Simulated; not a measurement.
Values are calculated unless marked as measured or tabulated.
Eu2+, 61 electrons, occupied as [Kr] 4d10 4f7 5s1.5 5p6 5d0.5 (fractional occupations, a model configuration).

Level of theory: scalar-relativistic Kohn-Sham, OLYP, spin-polarised, spherical densities, point nucleus; open shells are filled with parallel spins first (spin-orbit coupling, left out, can overturn this in heavy ions) (a radial shooting solver on a logarithmic mesh with Libxc functionals).

Energy parts (hartree):
total: -10847.0002
kinetic: 11621.4610
electron-nucleus: -26407.0328
Hartree: 4184.8320
exchange-correlation: -246.2605

Orbitals (lengths in bohr, moments of r in powers of bohr; <r^-3> diverges for s and p1/2):
orbital,occ.,eigenvalue (hartree),<r^4>,<r^-3>,<r>
1s up,1,-1777.995,1.225e-06,-,0.02232
1s down,1,-1777.993,1.225e-06,-,0.02232
2s up,1,-292.6014,0.0001960,-,0.09511
2s down,1,-292.5972,0.0001960,-,0.09511
2p up,3,-260.7784,0.0001459,10780,0.08389
2p down,3,-260.7751,0.0001459,10780,0.08389
3s up,1,-64.85661,0.007648,-,0.2496
3s down,1,-64.76047,0.007614,-,0.2493
3p up,3,-54.95413,0.008010,2245,0.2481
3p down,3,-54.85792,0.007967,2251,0.2478
3d up,5,-41.72761,0.006423,304.2,0.2259
3d down,5,-41.65352,0.006374,305.1,0.2256
4s up,1,-13.39191,0.1904,-,0.5661
4s down,1,-13.16969,0.1900,-,0.5659
4p up,3,-10.13523,0.2502,497.4,0.5995
4p down,3,-9.91308,0.2497,496.5,0.5992
4d up,5,-5.60304,0.4020,56.02,0.6539
4d down,5,-5.37718,0.4039,55.90,0.6539
5s up,1,-2.25456,6.384,-,1.361
5s down,0.5,-2.09714,7.046,-,1.391
5p up,3,-1.46213,12.30,69.25,1.581
5p down,3,-1.34214,14.33,62.41,1.634
4f up,7,-0.73400,3.476,7.093,0.9166
5d up,0.5,-0.54431,84.58,3.708,2.425
4f down,0,-0.52488,6.787,6.640,0.9976
5d down,0,-0.50038,114.4,2.833,2.636

The highest occupied level is 5d up at -14.811 eV. Summed over all electrons, <r^2> = 41.34 bohr^2, which gives a Langevin (diamagnetic) susceptibility term of -32.7 x 10^-6 cm^3/mol.

Time and hardware: the calculation behind this took 0.31 s (wall time) on one thread (processor not recorded).
